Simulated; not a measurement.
All-electron atom: neutral oganesson in [Rn] 5f14 6d10 7s2 7p6 (a chosen configuration; the ground configuration is not known). Calculated with a radial shooting solver on a logarithmic mesh with Libxc functionals: Dirac Kohn-Sham, XLYP, spin-unpolarised, spherical densities, finite nucleus; Fermi nuclear charge, rms radius 6.14 fm (estimated from 0.836 A^(1/3) + 0.57 fm).

Normalised radial functions P(r) = r R(r) (large component), r in bohr:

| r | 5f7/2 |
|---|---|
| 0.001533 | 0.0000 |
| 0.002458 | 0.0000 |
| 0.003973 | 0.0000 |
| 0.006421 | 0.0001 |
| 0.01038 | 0.0008 |
| 0.01677 | 0.0045 |
| 0.0271 | 0.0222 |
| 0.0438 | 0.0938 |
| 0.07021 | 0.3048 |
| 0.1135 | 0.6905 |
| 0.1834 | 0.7884 |
| 0.2963 | -0.1742 |
| 0.4789 | -1.3538 |
| 0.774 | -1.0854 |
| 1.251 | -0.2912 |
| 2.005 | -0.0245 |
| 3.241 | -0.0004 |
| 5.237 | 0.0000 |
| 8.464 | 0.0000 |

5f7/2: eigenvalue -147.02 eV, 1 radial node at r = 0.279 bohr, <r> = 0.620 bohr, 90 % of the charge inside 0.922 bohr.

Cost: the calculation behind this took 0.28 s of wall time on one thread (processor not recorded).
